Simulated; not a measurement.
Reactions of C₂H₈ClOSbSi, SMILES `CC[O][Sb]([SiH3])[Cl]`.

Computed with an electronic-structure code on PBE0-D4/def2-TZVP structures; ΔE is electronic, products minus reactants. CBS: MP2 limit from def2 TZ/QZ plus the TZ coupled-cluster correction, frozen cores. This one scheme is used for every species, atoms too. Functionals use def2-TZVPP. No spin–orbit coupling; open shells (•) take unrestricted orbitals. Spin–orbit coupling would lower the free atoms: a little for C, Cl, O, Si. Elements past krypton have def2 core potentials. For Sb outer-core shells are correlated without core-valence functions, so the limit isn't a true one: a few kJ/mol of doubt a bond, and 10 to 20 or more in all where bonds break to atoms. One conformer a species, not always the lowest.

| reaction | ωB97X-V (kJ/mol) | r2SCAN-D4 (kJ/mol) | PBE0-D4 (kJ/mol) |
| --- | --- | --- | --- |
| `CC[O][Sb]([SiH3])[Cl]` + H–F → `[F][Sb]([SiH3])[Cl]` + `CCO` | -28 | -27 | -23 |
| `CC[O][Sb]([SiH3])[Cl]` + H₂ → `[SiH3][SbH][Cl]` + `CCO` | 0 | 7 | -5 |
| `CC[O][Sb]([SiH3])[Cl]` + HCl → `[SiH3][Sb]([Cl])[Cl]` + `CCO` | -52 | -54 | -60 |
| `CC[O][Sb]([SiH3])[Cl]` → `[SiH3][SbH][Cl]` + `CC=O` | 104 | 105 | 105 |
| `CC[O][Sb]([SiH3])[Cl]` → 2 C• + Cl• + 8 H• + O• + Sb• + Si• | 4738 | 4711 | 4696 |
| `CC[O][Sb]([SiH3])[Cl]` + SiH₄ → `[SiH3][Sb]([SiH3])[Cl]` + `CCO` | -14 | -16 | -30 |
| `CC[O][Sb]([SiH3])[Cl]` + H₂ → `CC[O][SbH][SiH3]` + HCl | 68 | 76 | 69 |

Problem. Give the CCSD(T)/CBS values in the same order. (An estimate is asked.)

Solution. Computed: -14, 7, -50, 110, 4720, -16, 73 kJ/mol.

Largest T1 diagnostic: 0.014, for `CC=O`.

Wall times of runs on species here (2 to 14 atoms): PBE0-D4/def2-TZVPP single point (12 runs), 0.05 to 7.5 s each on 2 to 4 threads, plus one NVIDIA H100 GPU for 2 of the runs; PBE0-D4/def2-TZVP vibrational analysis (11 runs), 0.15 s to 7 min each on 2 to 4 threads, plus one NVIDIA H100 GPU for one of the runs. They ran on various AMD EPYC and Arm Neoverse processors (where recorded). Some hosts and some GPUs were shared, and the program was a development build.
